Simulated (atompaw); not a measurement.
Building the PAW (atompaw) potential for Ti (PBE, scalar-relativistic).

titanium, PAW, made with atompaw 4.2.0.5 (PBE, scalar-relativistic). Core [Ne], reference 3s2 3p6 3d2 4s1 4p0 (charge +1). Waves: 3s (bound): rc 1.60 bohr; 4s (bound): rc 2.15 bohr; 3p (bound): rc 1.90 bohr; 4p (bound, empty): rc 2.15 bohr; 3d (bound): rc 2.15 bohr; 3d channel at 0.15 Ry: rc 2.15 bohr. Local part: bessel scheme, radius 1.65 bohr. Core correction: smooth core density matched at 1.40 bohr. Augmentation charge: besselshape compensation charge, radius 1.38 bohr; PAW radius 2.15 bohr; waves and projectors: custom polynom2 7 10 vanderbiltortho.

All-electron outer shells of the reference configuration (PBE, scalar-relativistic, ld1.x):

```json
{"shell": "2p", "level (eV)": "-451.51", "outermost node (bohr)": "–", "outermost maximum (bohr)": "0.22"}
{"shell": "3s", "level (eV)": "-69.92", "outermost node (bohr)": "0.40", "outermost maximum (bohr)": "0.87"}
{"shell": "3p", "level (eV)": "-46.15", "outermost node (bohr)": "0.37", "outermost maximum (bohr)": "0.90"}
{"shell": "3d", "level (eV)": "-11.37", "outermost node (bohr)": "–", "outermost maximum (bohr)": "0.98"}
{"shell": "4s", "level (eV)": "-10.35", "outermost node (bohr)": "1.24", "outermost maximum (bohr)": "2.74"}
{"shell": "4p", "level (eV)": "-6.61", "outermost node (bohr)": "1.37", "outermost maximum (bohr)": "3.35"}
```

Task: Does the generator finish with these settings?

Result: Yes, a potential is produced.

Task: Estimate the cutoffs (Ry, on a coarse ladder) from which the occupation-weighted sum of valence levels, in a spherical-Bessel basis at the reference potential, stays within 10 and 1 mRy of its value at 400 Ry.

Result: 21 Ry and 25 Ry.

Task: Does the potential have ghost states?

Result: No extra level below or beside the all-electron valence levels (s, p, d, f tested).

Task: Is the overlap operator S = 1 + Σ q|β⟩⟨β| positive definite (Bessel basis up to 400 Ry)?

Result: Yes: its lowest eigenvalue is 0.58 (s channel).

Cost: the atompaw run behind this needed 3.7 s (wall time) on one thread (processor not recorded).
